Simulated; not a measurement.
Several settings on one geometry of the cluster Si₂N₄ (that of the charge 0 singlet, r2SCAN-D4/def2-SVP). The program on 2 threads of Arm Neoverse V2 on a shared host; times are rough.

```xyz
6

Si   -1.844    0.271   -0.202
Si    0.630   -1.764   -0.074
N    -0.867   -1.066   -0.197
N    -0.246    1.555    0.103
N     0.762    0.938    0.173
N     1.564    0.066    0.197
```

Totals from different functionals, basis sets or treatments of relativity can't be compared as stabilities.

DK, ANO-RCC and x2c sets are all-electron and run with scalar relativity unless a key says otherwise. B3LYP takes the VWN-RPA correlation. HSE06 is defined as in plane-wave codes, on full-range PBE exchange. Correlated methods freeze 14 core orbitals.

The spins typed aren't always the lowest for that charge.

Question: Give the basis size and estimate the energy, ⟨S²⟩ and time of these runs.

| run | method | charge | state | further keys |
| --- | --- | --- | --- | --- |
| 1 | RKS HSE06, rpa/6-31G | 0 | singlet | fitting: {mean_field: def2-universal-jkfit}; accuracy: high; scf: {omitted_lower_state_checks: [starts]} |
| 2 | RKS B3LYP/aug-cc-pVDZ | 0 | singlet | scf: {omitted_lower_state_checks: [starts]}; forces asked |
| 3 | RHF, rpa/x2c-TZVPPall | 0 | singlet | – |
| 4 | UKS B3LYP5/ANO-RCC-VTZP | 1 | doublet | point_charges: [{charge: -1.00, position_ang: [5.674, -0.538, -0.913]}]; scf: {omitted_lower_state_checks: [starts]} |

Answer: 
| run | functions | energy (Eh) | ⟨S²⟩ | wall time |
| --- | --- | --- | --- | --- |
| 1 | 62 | -796.1035 | – | 3.1 s |
| 2 | 146 | -798.0051 | – | 6 s |
| 3 | 208 | -798.0906 | – | 5.5 s |
| 4 | 188 | -798.9812 | 0.76 | 15 s |

The restricted singlet is unstable towards broken spin symmetry in Hartree–Fock (as tested in another run); at RKS B3LYP/aug-cc-pVDZ this wasn't settled. At RHF, rpa/x2c-TZVPPall the restricted singlet (for correlated methods, its reference) is unstable: a solution with broken spin symmetry lies lower.
